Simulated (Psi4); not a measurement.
ClTl (SMILES [Cl][Tl]), singlet, at a GFN2-xTB geometry (such geometries of metal compounds can be far from the true shape) (core potentials on Tl).

The Psi4 input:
```
memory 2 GB

molecule mol {
0 1
  Tl   -0.000000   -0.000000   -0.449804
  Cl    0.000000    0.000000    2.143186
}

set basis def2-svp
set reference rks

energy('blyp')
print_variables()
```

Problem. What does this run give for the total energy, dipole moment, nuclear repulsion energy, number of basis functions?

Solution. 
- total energy: -632.6250 Eh
- dipole moment: 3.97 D
- nuclear repulsion energy: 72.8565 Eh
- number of basis functions: 44
